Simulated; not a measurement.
Results of a calculation; reference values are marked as such.
All-electron atom: the cadmium ion Cd+ in [Kr] 4d10 5s1. Level of theory: scalar-relativistic Kohn-Sham, BLYP, spin-unpolarised, spherical densities, point nucleus (a radial shooting solver on a logarithmic mesh with Libxc functionals).

Normalised radial functions P(r) = r R(r), r in bohr:

| r | 3d | 4p | 5s |
|---|---|---|---|
| 0.001392 | 0.0000 | 0.0015 | 0.0198 |
| 0.001856 | 0.0000 | 0.0025 | 0.0254 |
| 0.002456 | 0.0001 | 0.0041 | 0.0319 |
| 0.003276 | 0.0001 | 0.0068 | 0.0401 |
| 0.004369 | 0.0003 | 0.0113 | 0.0495 |
| 0.005827 | 0.0006 | 0.0188 | 0.0599 |
| 0.007772 | 0.0014 | 0.0309 | 0.0704 |
| 0.01028 | 0.0032 | 0.0496 | 0.0790 |
| 0.01372 | 0.0070 | 0.0792 | 0.0835 |
| 0.01829 | 0.0151 | 0.1231 | 0.0795 |
| 0.0244 | 0.0322 | 0.1846 | 0.0621 |
| 0.03254 | 0.0667 | 0.2626 | 0.0270 |
| 0.0434 | 0.1334 | 0.3468 | -0.0258 |
| 0.05743 | 0.2501 | 0.4087 | -0.0849 |
| 0.0766 | 0.4494 | 0.4051 | -0.1307 |
| 0.1022 | 0.7475 | 0.2765 | -0.1268 |
| 0.1363 | 1.1281 | -0.0041 | -0.0473 |
| 0.1817 | 1.5088 | -0.3692 | 0.0893 |
| 0.2405 | 1.7383 | -0.6195 | 0.1958 |
| 0.3207 | 1.6847 | -0.5314 | 0.1675 |
| 0.4277 | 1.3138 | -0.0132 | -0.0307 |
| 0.5705 | 0.7852 | 0.6891 | -0.2624 |
| 0.7609 | 0.3384 | 1.1340 | -0.3035 |
| 1.007 | 0.1008 | 1.0807 | -0.0683 |
| 1.343 | 0.0175 | 0.6941 | 0.3180 |
| 1.791 | 0.0016 | 0.3074 | 0.6176 |
| 2.389 | 0.0001 | 0.0906 | 0.6877 |
| 3.186 | 0.0000 | 0.0163 | 0.5395 |
| 4.216 | 0.0000 | 0.0017 | 0.3072 |
| 5.623 | 0.0000 | 0.0001 | 0.1152 |
| 7.499 | 0.0000 | 0.0000 | 0.0261 |

3d: eigenvalue -402.41 eV, 0 radial nodes, <r> = 0.335 bohr, 90 % of the charge inside 0.529 bohr. 4p: eigenvalue -75.667 eV, 2 radial nodes at r = 0.136, 0.430 bohr, <r> = 0.960 bohr, 90 % of the charge inside 1.42 bohr. 5s: eigenvalue -13.164 eV, 4 radial nodes at r = 0.0381, 0.152, 0.413, 1.06 bohr, <r> = 2.65 bohr, 90 % of the charge inside 3.93 bohr.

The calculation behind this took 0.11 s on one thread (processor not recorded).
